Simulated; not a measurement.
Results of a calculation; reference values are marked as such.
Numerical settings for the rutherfordium ion Rf+, [Rn] 5f14 6d1 7s2. Level of theory: scalar-relativistic Kohn-Sham, PBEsol, spin-polarised, spherical densities, finite nucleus; open shells are filled with parallel spins first (spin-orbit coupling, left out, can overturn this in heavy ions); Fermi nuclear charge, rms radius 5.95 fm (estimated from 0.836 A^(1/3) + 0.57 fm) (a radial shooting solver on a logarithmic mesh with Libxc functionals). The defaults (mesh step 0.008 in ln r, mesh end at 40 bohr or more with all orbitals vanishing there, Anderson mixing 0.5 over 9 steps, residual threshold near 1e-9 with the energy settled to 1e-9 hartree or 1e-11 of itself, here a cap of 52 iterations) give E = -38451.969 hartree and 6d at -9.729 eV in 16 iterations. Run on one thread of a shared host, so times are rough (Arm Neoverse N1): 0.5 s of CPU time, 0.5 s wall, 16 iterations on 2398 mesh points. Changes against that run (0 stands for a change within the tolerance of the run):

| setting | iterations | converged | E (mhartree) | e(6d) (meV) | CPU (s) |
|---|---|---|---|---|---|
| mesh step in ln r 0.02 | 16 | yes | +0.00327 | 0 | 0.22 |
| mesh step in ln r 0.05 | 16 | yes | +0.759 | -0.0271 | 0.11 |
| mesh step in ln r 0.03 | 16 | yes | +0.0393 | 0 | 0.16 |
| mesh end (bohr) 12 | 16 | yes | +0.0021 | +0.229 | 0.47 |
| mesh end (bohr) 400 | 16 | yes | 0 | 0 | 0.5 |
| residual threshold 1e-05 | 11 | yes | 0 | -0.133 | 0.4 |
| residual threshold 0.001 | 11 | yes | 0 | -0.133 | 0.4 |
| mixing 2.5 | 17 | yes | 0 | 0 | 0.54 |
| linear mixing, mixing 0.2 | 52 | no | -0.0265 | 0 | 1.4 |
| linear mixing, mixing 1 | 52 | no | +2.33e+06 | +8.87e+03 | 4.3 |
| mixing history 20 | 19 | yes | 0 | 0 | 0.56 |
| iteration cap 5 | 5 | no | +8.51 | +278 | 0.2 |

No run marked as converged misses the energy by more than 1 mhartree. A mesh that ends early acts as a hard wall.
